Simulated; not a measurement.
`C=C[SiH](Cl)[SiH]Cl`, charge 0, multiplicity 2.

(1) Give a relaxed structure at PBE0-D4/def2-TZVP. (Estimate.)

Answers

(1) The calculation gave: 
Z-matrix (Å, degrees):
```
Si
C 1 1.851
Si 1 2.341 2 111.7
Cl 1 2.062 2 109.9 3 -117.7
H 1 1.484 2 111.2 3 122.2
C 2 1.330 1 124.4 3 112.0
H 2 1.089 1 116.5 3 -66.1
Cl 3 2.068 1 108.3 2 56.7
H 3 1.491 1 113.4 2 -62.2
H 6 1.086 2 121.8 1 -178.7
H 6 1.086 2 121.7 1 1.6
```
This is one stationary point; other conformers may exist.

Wall-clock time of a run on this molecule: PBE0-D4/def2-TZVP vibrational analysis, 83 s. It ran on one NVIDIA H100 GPU, with 3 threads (processor not recorded). Shared GPU; development build.
